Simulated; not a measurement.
A set of 12 reactions (ligand exchange), with CCSD(T)/CBS values in kJ/mol:

| reaction | ΔE |
| --- | --- |
| `[CH3][Ti]([OH])([F])[F]` + H₂Se → `[OH][Ti]([F])([F])[SeH]` + CH₄ | -123.2 |
| `O[Si](F)([SiH3])I` + H–F → `O[Si](F)(F)[SiH3]` + HI | -60.8 |
| `[CH3][GeH]([Cl])[C]#N` + H₂Se → `[CH3][GeH]([Cl])[SeH]` + `C#N` | -43.7 |
| `F[Si](F)(Cl)[SiH2]Cl` + H₂S → `F[Si](F)(S)Cl` + `[SiH3]Cl` | -68.7 |
| `[NH2][Ga]([NH2])[O][SiH3]` + `[OH][Ge][Cl]` → `[SiH3][O][Ge][Cl]` + `[NH2][Ga]([NH2])[OH]` | 9.9 |
| `C[SiH2][SiH2]F` + `BS` → `BS[SiH2]C` + `F[SiH3]` | -63.8 |
| `[SiH3]O[CH2][SnH3]` + `[OH][Ga]([OH])[Cl]` → `[OH][Ga]([Cl])[O][SiH3]` + `O[CH2][SnH3]` | -10.6 |
| `[NH2][In]([NH2])[O][SiH3]` + CH₃OH → `C[O][In]([NH2])[NH2]` + `O[SiH3]` | 31.5 |
| `C=N[SiH2][SeH]` + CH₃NH₂ → `C=N[SiH2]NC` + H₂Se | 14.6 |
| `N#C[CH2][GeH2][F]` + `N=C[SiH3]` → `[F][GeH2]/[N]=C/[SiH3]` + `CC#N` | -26.0 |
| `C#CC[SiH2][GaH2]` + H–F → `F[SiH2][GaH2]` + `C#CC` | -100.5 |
| `[SiH3]O[CH2][SnH3]` + `O[SiH3]` → `[SiH3][O][SnH3]` + `CO[SiH3]` | -70.2 |

Isolated molecules relaxed with PBE0-D4/def2-TZVP; ΔE leaves out vibrations. CCSD(T)/CBS is the MP2 limit (def2-TZVPP, def2-QZVPP) plus CCSD(T) − MP2 in def2-TZVPP, frozen cores. This one scheme is used for every species. DFT in def2-TZVPP. B3LYP here is the variant with VWN-RPA as its local correlation; programs differ in this. Elements past krypton have def2 core potentials. For Ga, Ge, I, In, Se, Sn, Ti outer-core shells are correlated without core-valence functions, which leaves a few kJ/mol of doubt a bond. Scalar relativity is left out up to krypton. One conformer a species, not always the lowest.

Give the mean, mean absolute and largest difference (level minus CCSD(T)/CBS, kJ/mol) for: PBE-D4, B3LYP-D4, ωB97M-V, B2PLYP, PBE, PBE0, B3LYP, HF/def2-TZVPP, CCSD/def2-TZVPP, HF/def2-QZVPP, MP2/def2-QZVPP, HF/CBS(def2), MP2/CBS(def2), CCSD/CBS(def2). (Best estimate.)

The program gave:
```tsv
level	mean	mean absolute	largest
PBE-D4	3.9	7.9	16.3
B3LYP-D4	-2.0	4.4	-12.6
ωB97M-V	-1.0	2.7	-7.8
B2PLYP	-4.5	5.8	-20.0
PBE	2.4	5.9	17.8
PBE0	1.8	3.6	12.0
B3LYP	-4.3	7.4	-32.8
HF/def2-TZVPP	-9.8	14.7	-57.9
CCSD/def2-TZVPP	-1.0	4.6	-15.1
HF/def2-QZVPP	-10.6	15.6	-61.3
MP2/def2-QZVPP	-1.7	4.0	-11.8
HF/CBS(def2)	-10.7	15.8	-61.7
MP2/CBS(def2)	-1.2	5.0	11.8
CCSD/CBS(def2)	-0.5	2.9	10.8
```

The largest T1 diagnostic in the set is 0.023, for `[OH][Ti]([F])([F])[SeH]` (customary mark 0.02).

CCSD(T)/CBS is a level of theory with its own doubt, and the functionals carry their triple-zeta basis error, so these figures describe this set and don't rank the functionals.

Wall times of runs on species here (2 to 13 atoms): PBE-D4/def2-TZVPP single point (43 runs), 0.2 to 4 s each on 2 to 4 threads; B3LYP-D4/def2-TZVPP single point (43 runs), 0.25 to 12 s each on 2 to 4 threads; wB97M-V/def2-TZVPP single point (43 runs), 0.55 to 20 s each on 2 to 4 threads; CCSD(T)/def2-QZVPP single point (13 runs), 0.75 to 87 s each on 2 to 4 threads, plus one NVIDIA H100 GPU for 2 of the runs; PBE0-D4/def2-TZVP relaxation (43 runs), 0.6 to 99 s each on 2 to 4 threads, plus one NVIDIA H100 GPU for 3 of the runs; PBE0-D4/def2-TZVP vibrational analysis (39 runs), 1.2 s to 3.6 min each on 2 to 4 threads, plus one NVIDIA H100 GPU for one of the runs. They ran on various AMD EPYC, Arm Neoverse and Intel Xeon processors (where recorded). Some hosts and some GPUs were shared, so the times are rough. The program was a development build.
